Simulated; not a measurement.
CH5ClFGeN, SMILES `C[NH][GeH]([F])[Cl]`. Total charge 0; spin multiplicity 1.

Z-matrix (Å, degrees):
```
C
N 1 1.453
H 1 1.093 2 109.8
H 1 1.097 2 114.0 3 -121.8
H 1 1.093 2 109.7 3 117.2
Ge 2 1.801 1 119.9 3 -163.5
H 2 1.011 1 113.0 3 58.9
Cl 6 2.152 2 114.1 1 -64.1
F 6 1.726 2 105.3 1 -178.6
H 6 1.526 2 113.3 1 60.6
```

**Question.** List the harmonic frequencies (cm⁻¹, unscaled) at PBE0-D4/def2-TZVP. (Estimate.)

**Answer.** The calculation gave: 46, 117, 154, 201, 232, 298, 419, 533, 679, 707, 727, 749, 1099, 1129, 1143, 1396, 1459, 1486, 1514, 2212, 3018, 3086, 3114, 3595.

**Question.** Is this a minimum?

**Answer.** Yes, all 24 modes are real.

**Question.** Give the ideal-gas thermochemistry at 298.15 K and 1 bar (rigid rotor, harmonic oscillator; point group C1, symmetry number 1).

**Answer.** Zero-point energy 174.1 kJ/mol; H(298) − E = 196.4 kJ/mol; entropy 368.2 J/(mol·K), of which translation 172.0, rotation 116.6, vibration 79.6; G(298) − E = 86.6 kJ/mol. Modes under 100 cm⁻¹ are hindered rotations or soft bends, so the harmonic entropy is rough.

**Question.** And at 400, 500, 600, 800 and 1000 K?

**Answer.** 
| T (K) | H − E (kJ/mol) | S (J/mol/K) | G − E (kJ/mol) |
| --- | --- | --- | --- |
| 400 | 208.4 | 402.8 | 47.3 |
| 500 | 221.8 | 432.6 | 5.5 |
| 600 | 236.4 | 459.3 | -39.2 |
| 800 | 268.9 | 505.9 | -135.8 |
| 1000 | 304.4 | 545.4 | -241.0 |

**Question.** Rotational constants (cm⁻¹)?

**Answer.** 0.1055, 0.07233, 0.04801.

Wall times of runs on this molecule (10 atoms): PBE0-D4/def2-TZVP relaxation, 28 s; PBE0-D4/def2-TZVP vibrational analysis, 96 s. They ran on one NVIDIA H100 GPU, with 2 threads of AMD EPYC 7R13. The hosts and some GPUs were shared, so the times are rough. The program was a development build.
